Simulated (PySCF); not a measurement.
**33S chemical shifts**

Computational details: σ from GIAO-PBE0/pcSseg-1, GFN2-xTB geometry, in PySCF (one averaged value for each set of equivalent atoms, single conformer, non-relativistic, no solvent model).

Shieldings were converted by a linear fit to measured shifts: 33S: δ = 158.28 − 0.937σ (rms 33.3 ppm, 20 shifts vs sulfate, solution or neat liquid). Occasional misses reach two or three times the rms, and more in compound classes unlike the fitted ones.

(1) Give the 33S shifts of `CCC[P@](C)(=S)C(F)(F)F`, `CS[SiH2][Si@H](P)[SiH2][SiH3]`.

(2) Match the shifts -83, -491, -535, -600 ppm to `CP(C)(=S)CCC(F)(F)F`, `CCP(=S)(CC)C(F)(F)F`, `FC(F)=C(F)[P@]1(=S)C=CCC1`, `Cc1ccsc1Cl`.

Results:

(1) 
```json
{"compound": "CCC[P@](C)(=S)C(F)(F)F", "environment": "sulfur bonded to P", "δ (ppm)": "-568"}
{"compound": "CS[SiH2][Si@H](P)[SiH2][SiH3]", "environment": "sulfur bonded to C, Si", "δ (ppm)": "-515"}
```

(2) -83: Cc1ccsc1Cl (aromatic ring sulfur); -491: FC(F)=C(F)[P@]1(=S)C=CCC1 (sulfur bonded to P); -535: CP(C)(=S)CCC(F)(F)F (sulfur bonded to P); -600: CCP(=S)(CC)C(F)(F)F (sulfur bonded to P).

Run times: 6 timed runs behind this (PBE0/pcSseg-1 NMR shielding; inputs of 12 to 20 atoms) took 21 s to 3.3 min of wall time each (median 84 s), on one thread of various Arm Neoverse and Intel Xeon processors (where recorded). Some hosts were shared, so the times are rough.
